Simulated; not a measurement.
Reaction (formal exchange of groups at a C–O bond): `C=COCc1ccccc1` + `N[SiH2]O[SiH](N)Cl` → `C=C[Si@@H](N)O[Si@H](N)Cl` + `OCc1ccccc1`

Calculated with an electronic-structure code (gas phase, PBE0-D4/def2-TZVP geometries, no zero-point term in ΔE). CCSD(T)/CBS adds triple-zeta CCSD(T) − MP2 to the extrapolated MP2 energy (def2 sets, frozen cores). Functionals use def2-TZVPP. Each species was taken in one conformer, which may not be the lowest.

```json
{"species": "`C=COCc1ccccc1`", "B2PLYP energy (Eh)": "-423.95975"}
{"species": "`N[SiH2]O[SiH](N)Cl`", "B2PLYP energy (Eh)": "-1227.96696"}
{"species": "`C=C[Si@@H](N)O[Si@H](N)Cl`", "B2PLYP energy (Eh)": "-1305.33258"}
{"species": "`OCc1ccccc1`", "B2PLYP energy (Eh)": "-346.61682"}
```

Question: Work out ΔE.

Answer: ΔE = (-1305.33258) + (-346.61682) − (-423.95975) − (-1227.96696) = -0.02269 Eh = -14.2 kcal/mol. CCSD(T)/CBS gives -16.2 kcal/mol.

Largest T1 diagnostic among the species: 0.011.

In def2-TZVPP, CCSD(T) changes the Hartree–Fock value by −1.3 kcal/mol (the triples alone add +0.2 kcal/mol) and MP2 changes it by −1.8 kcal/mol. From PBE to PBE0 (25 % exact exchange), in def2-TZVPP and without D4, ΔE moves by −1.4 kcal/mol. The D4 term adds −0.9 kcal/mol with B3LYP and −0.5 kcal/mol with PBE0; it sums over pairs of atoms, weighted by their polarisabilities, and B3LYP, whose exchange is more repulsive, gets the larger term.

B3LYP here is the variant with VWN-RPA as its local correlation; programs differ in this.

Wall times of runs on species here (13 to 20 atoms): PBE0-D4/def2-TZVPP single point (4 runs), 2.7 to 25 s each on one NVIDIA H100 GPU, with 2 to 6 threads; PBE0-D4/def2-TZVP vibrational analysis, 9 min on one NVIDIA H100 GPU, with 2 threads. The processor was AMD EPYC 7R13 (where recorded). Some hosts and some GPUs were shared, so the times are rough. The program was a development build.
